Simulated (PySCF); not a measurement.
Isomers of C5H9NO2Si, mass 143.040 u with the commonest isotopes. Computed with PBE0/pcSseg-1 in PySCF (dipole) on a GFN2-xTB geometry, gas phase. One conformer each, none proved a minimum here; rigid rotors.

Question: Order these by rotational constant B, smallest first.
A. `[OH:1][c:2]1[cH:3][n:4][c:5]([CH2:6][CH2:7][SiH3:8])[o:9]1` with H–O1–C2–C3 178°, N4–C5–C6–C7 -102°, C5–C6–C7–Si8 -57°
B. `[OH:1][C@H:2]([CH2:3][SiH3:4])[c:5]1[n:6][cH:7][cH:8][o:9]1` with H–O1–C2–C3 76°, O1–C2–C3–Si4 180°, O1–C2–C5–N6 35°
C. `[H]/[N:1]=[CH:2]/[CH2:3][C@H:4]1[O:5][CH2:6][C:7](=[O:8])[SiH2:9]1` with N1–C2–C3–C4 13°, C2–C3–C4–O5 -153°, C3–C4–O5–C6 165°, C4–O5–C6–C7 -41°, O5–C6–C7–O8 -165°, C6–C7–Si9–C4 5°
D. `[SiH3:1][CH2:2][CH2:3][O:4][c:5]1[n:6][cH:7][cH:8][o:9]1` with Si1–C2–C3–O4 -175°, C2–C3–O4–C5 -73°, C3–O4–C5–N6 -2°
E. `[CH3:1][O:2][Si@H:3]([OH:4])[n:5]1[cH:6][cH:7][cH:8][cH:9]1` with C1–O2–Si3–O4 -54°, O2–Si3–O4–H -163°, O2–Si3–N5–C6 -12°
F. `[CH2:1]=[N:2][C:3](=[CH2:4])[O:5][SiH2:6][C:7]([CH3:8])=[O:9]` with C1–N2–C3–C4 41°, N2–C3–O5–Si6 0°, C3–O5–Si6–C7 47°, O5–Si6–C7–C8 -136°
G. `[CH2:1]=[CH:2][C@@H:3]1[CH2:4][Si@H:5]([C:6]([NH2:7])=[O:8])[O:9]1` with C1–C2–C3–C4 -117°, C4–Si5–C6–N7 -76°, Si5–C6–N7–H -9° and -175°
H. `[CH2:1]=[CH:2][O:3][SiH2:4][CH2:5][C:6](=[O:7])[N:8]=[CH2:9]` with C1–C2–O3–Si4 0°, C2–O3–Si4–C5 180°, O3–Si4–C5–C6 176°, Si4–C5–C6–O7 80°, C5–C6–N8–C9 -110°
I. `[SiH3:1][CH2:2][O:3][CH2:4][c:5]1[n:6][cH:7][cH:8][o:9]1` with Si1–C2–O3–C4 175°, C2–O3–C4–C5 -72°, O3–C4–C5–N6 76°

Answer: H (563.2 MHz), D (623.3 MHz), I (666.5 MHz), G (777.1 MHz), E (908.5 MHz), A (1002 MHz), C (1053 MHz), F (1139 MHz), B (1209 MHz).

Question: Order these by dipole moment, smallest first.
A. `[OH:1][C@H:2]([CH2:3][SiH3:4])[c:5]1[n:6][cH:7][cH:8][o:9]1` with H–O1–C2–C3 76°, O1–C2–C3–Si4 180°, O1–C2–C5–N6 35°
B. `[CH3:1][O:2][Si@H:3]([OH:4])[n:5]1[cH:6][cH:7][cH:8][cH:9]1` with C1–O2–Si3–O4 -54°, O2–Si3–O4–H -163°, O2–Si3–N5–C6 -12°
C. `[CH2:1]=[N:2][C:3](=[CH2:4])[O:5][SiH2:6][C:7]([CH3:8])=[O:9]` with C1–N2–C3–C4 41°, N2–C3–O5–Si6 0°, C3–O5–Si6–C7 47°, O5–Si6–C7–C8 -136°
D. `[SiH3:1][CH2:2][CH2:3][O:4][c:5]1[n:6][cH:7][cH:8][o:9]1` with Si1–C2–C3–O4 -175°, C2–C3–O4–C5 -73°, C3–O4–C5–N6 -2°
E. `[CH2:1]=[CH:2][O:3][SiH2:4][CH2:5][C:6](=[O:7])[N:8]=[CH2:9]` with C1–C2–O3–Si4 0°, C2–O3–Si4–C5 180°, O3–Si4–C5–C6 176°, Si4–C5–C6–O7 80°, C5–C6–N8–C9 -110°
F. `[SiH3:1][CH2:2][O:3][CH2:4][c:5]1[n:6][cH:7][cH:8][o:9]1` with Si1–C2–O3–C4 175°, C2–O3–C4–C5 -72°, O3–C4–C5–N6 76°
G. `[H]/[N:1]=[CH:2]/[CH2:3][C@H:4]1[O:5][CH2:6][C:7](=[O:8])[SiH2:9]1` with N1–C2–C3–C4 13°, C2–C3–C4–O5 -153°, C3–C4–O5–C6 165°, C4–O5–C6–C7 -41°, O5–C6–C7–O8 -165°, C6–C7–Si9–C4 5°

Answer: D (0.45 D), F (1.69 D), A (2.02 D), B (2.29 D), C (2.61 D), E (3.21 D), G (6.64 D).

Question: Order these by rotational constant A, smallest first.
A. `[OH:1][c:2]1[cH:3][n:4][c:5]([CH2:6][CH2:7][SiH3:8])[o:9]1` with H–O1–C2–C3 178°, N4–C5–C6–C7 -102°, C5–C6–C7–Si8 -57°
B. `[SiH3:1][CH2:2][O:3][CH2:4][c:5]1[n:6][cH:7][cH:8][o:9]1` with Si1–C2–O3–C4 175°, C2–O3–C4–C5 -72°, O3–C4–C5–N6 76°
C. `[CH2:1]=[CH:2][O:3][SiH2:4][CH2:5][C:6](=[O:7])[N:8]=[CH2:9]` with C1–C2–O3–Si4 0°, C2–O3–Si4–C5 180°, O3–Si4–C5–C6 176°, Si4–C5–C6–O7 80°, C5–C6–N8–C9 -110°
D. `[CH2:1]=[CH:2][C@@H:3]1[CH2:4][Si@H:5]([C:6]([NH2:7])=[O:8])[O:9]1` with C1–C2–C3–C4 -117°, C4–Si5–C6–N7 -76°, Si5–C6–N7–H -9° and -175°
E. `[SiH3:1][CH2:2][CH2:3][O:4][c:5]1[n:6][cH:7][cH:8][o:9]1` with Si1–C2–C3–O4 -175°, C2–C3–O4–C5 -73°, C3–O4–C5–N6 -2°
F. `[OH:1][C@H:2]([CH2:3][SiH3:4])[c:5]1[n:6][cH:7][cH:8][o:9]1` with H–O1–C2–C3 76°, O1–C2–C3–Si4 180°, O1–C2–C5–N6 35°
G. `[CH2:1]=[N:2][C:3](=[CH2:4])[O:5][SiH2:6][C:7]([CH3:8])=[O:9]` with C1–N2–C3–C4 41°, N2–C3–O5–Si6 0°, C3–O5–Si6–C7 47°, O5–Si6–C7–C8 -136°
H. `[H]/[N:1]=[CH:2]/[CH2:3][C@H:4]1[O:5][CH2:6][C:7](=[O:8])[SiH2:9]1` with N1–C2–C3–C4 13°, C2–C3–C4–O5 -153°, C3–C4–O5–C6 165°, C4–O5–C6–C7 -41°, O5–C6–C7–O8 -165°, C6–C7–Si9–C4 5°

Answer: F (1878 MHz), G (2074 MHz), A (2310 MHz), H (2806 MHz), D (3093 MHz), B (3263 MHz), C (3932 MHz), E (4142 MHz).

| SMILES | point group | Ia (u·Å²) | Ib (u·Å²) | Ic (u·Å²) | κ | μa (D) | μb (D) | μc (D) |
| --- | --- | --- | --- | --- | --- | --- | --- | --- |
| C=CO[SiH2]CC(=O)N=C | C1 | 128.53 | 897.29 | 935.81 | -0.99 | 0.20 | 2.95 | 1.24 |
| [SiH3]CCOc1ncco1 | C1 | 122.03 | 810.82 | 890.98 | -0.97 | 0.13 | 0.38 | 0.21 |
| C=C[C@@H]1C[Si@H](C(N)=O)O1 | C1 | 163.41 | 650.32 | 725.37 | -0.93 | 2.87 | 1.28 | 0.30 |
| C=NC(=C)O[SiH2]C(C)=O | C1 | 243.64 | 443.83 | 573.64 | -0.57 | 0.30 | 1.61 | 2.03 |
| [H]/N=C/C[C@H]1OCC(=O)[SiH2]1 | C1 | 180.11 | 479.81 | 634.71 | -0.74 | 6.59 | 0.68 | 0.36 |
| CO[Si@H](O)n1cccc1 | C1 | 160.77 | 556.28 | 684.07 | -0.86 | 1.88 | 1.25 | 0.36 |
| O[C@H](C[SiH3])c1ncco1 | C1 | 269.12 | 418.07 | 601.54 | -0.29 | 0.59 | 1.91 | 0.26 |
| [SiH3]COCc1ncco1 | C1 | 154.86 | 758.31 | 811.23 | -0.97 | 1.68 | 0.10 | 0.01 |
| Oc1cnc(CC[SiH3])o1 | C1 | 218.76 | 504.38 | 661.60 | -0.69 | 1.16 | 1.47 | 1.30 |

Cost: 9 timed runs behind this (PBE0/pcSseg-1 NMR shielding; inputs of 18 atoms) took 20 s to 1.7 min of wall time each (median 27 s), on one thread of various AMD EPYC, Arm Neoverse and Intel Xeon processors. The hosts were shared, so the times are rough.
